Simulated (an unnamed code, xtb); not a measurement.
C5H12B2: 9 structures ranked

9 gas-phase structures of C5H12B2, from a drawn sample of its isomers (lower ones may exist). Each was relaxed with GFN2-xTB; where two conformers were screened, the lower at r2SCAN-D4/def2-SVP is listed:

A. `BC/C(C)=C(/B)C`, a singlet
B. `B/C=C(/BC)CC`, a singlet
C. `BCBCCC=C`, a singlet
D. `B/C=C/CBCC`, a singlet
E. `BCBC1CCC1`, a singlet
F. `B[C@@H]1BC[C@H](C)C1`, a singlet
G. `CBCBC1CC1`, a singlet
H. `B1CBCCCC1`, a singlet
I. `BCBC(=C)CC`, a singlet

Problem. Estimate their order in r2SCAN-D4/def2-SVP energy at these geometries, lowest first.

Solution. Calculated order at r2SCAN-D4/def2-SVP: H (0.000), F (0.572), G (0.753), I (1.281), D (1.319), B (1.349), C (1.482), E (1.580), A (1.727) eV. Less than 1 kcal/mol parts I and D; D and B, so the order within those pairs means little.

Energies above the lowest of each column, in eV; the last columns are at PBE0-D3(BJ)/def2-SVP geometries and were run for some of them only (a dash: not run or not comparable):

```json
{"structure": "H", "GFN2-xTB": "0.154", "HF/STO-3G": "0.000", "r2SCAN-D4/def2-SVP": "0.000", "PBE0-D3(BJ)/def2-SVP": "0.000", "CCSD(T)/def2-SVP + ΔMP2/def2-TZVPP": "0.000"}
{"structure": "F", "GFN2-xTB": "0.000", "HF/STO-3G": "0.460", "r2SCAN-D4/def2-SVP": "0.572", "PBE0-D3(BJ)/def2-SVP": "0.514", "CCSD(T)/def2-SVP + ΔMP2/def2-TZVPP": "0.436"}
{"structure": "G", "GFN2-xTB": "0.927", "HF/STO-3G": "1.529", "r2SCAN-D4/def2-SVP": "0.753", "PBE0-D3(BJ)/def2-SVP": "0.804", "CCSD(T)/def2-SVP + ΔMP2/def2-TZVPP": "0.708"}
{"structure": "I", "GFN2-xTB": "1.104", "HF/STO-3G": "2.217", "r2SCAN-D4/def2-SVP": "1.281", "PBE0-D3(BJ)/def2-SVP": "–", "CCSD(T)/def2-SVP + ΔMP2/def2-TZVPP": "–"}
{"structure": "D", "GFN2-xTB": "1.153", "HF/STO-3G": "2.243", "r2SCAN-D4/def2-SVP": "1.319", "PBE0-D3(BJ)/def2-SVP": "–", "CCSD(T)/def2-SVP + ΔMP2/def2-TZVPP": "–"}
{"structure": "B", "GFN2-xTB": "1.070", "HF/STO-3G": "2.225", "r2SCAN-D4/def2-SVP": "1.349", "PBE0-D3(BJ)/def2-SVP": "–", "CCSD(T)/def2-SVP + ΔMP2/def2-TZVPP": "–"}
{"structure": "C", "GFN2-xTB": "1.244", "HF/STO-3G": "2.441", "r2SCAN-D4/def2-SVP": "1.482", "PBE0-D3(BJ)/def2-SVP": "–", "CCSD(T)/def2-SVP + ΔMP2/def2-TZVPP": "–"}
{"structure": "E", "GFN2-xTB": "0.724", "HF/STO-3G": "1.485", "r2SCAN-D4/def2-SVP": "1.580", "PBE0-D3(BJ)/def2-SVP": "–", "CCSD(T)/def2-SVP + ΔMP2/def2-TZVPP": "–"}
{"structure": "A", "GFN2-xTB": "0.781", "HF/STO-3G": "2.838", "r2SCAN-D4/def2-SVP": "1.727", "PBE0-D3(BJ)/def2-SVP": "–", "CCSD(T)/def2-SVP + ΔMP2/def2-TZVPP": "–"}
```

CCSD(T)/def2-SVP + ΔMP2/def2-TZVPP puts H lowest of those it was run on; GFN2-xTB picks F. Flexible structures stand in one conformer each, not always the lowest. Frequencies (GFN2-xTB) were run for F, G, H alone. ΔMP2 is the change of the MP2 energy from the smaller to the larger basis.

Over these structures GFN2-xTB departs from r2SCAN-D4/def2-SVP by 0.313 eV on average once a common shift is removed. The r2SCAN-D4/def2-SVP energy: about 2.2 s on a shared host (unnamed code).

Hardware used for the timed runs behind this: 4 threads of Arm Neoverse V1. The machines were shared, and the unnamed code was a development build.
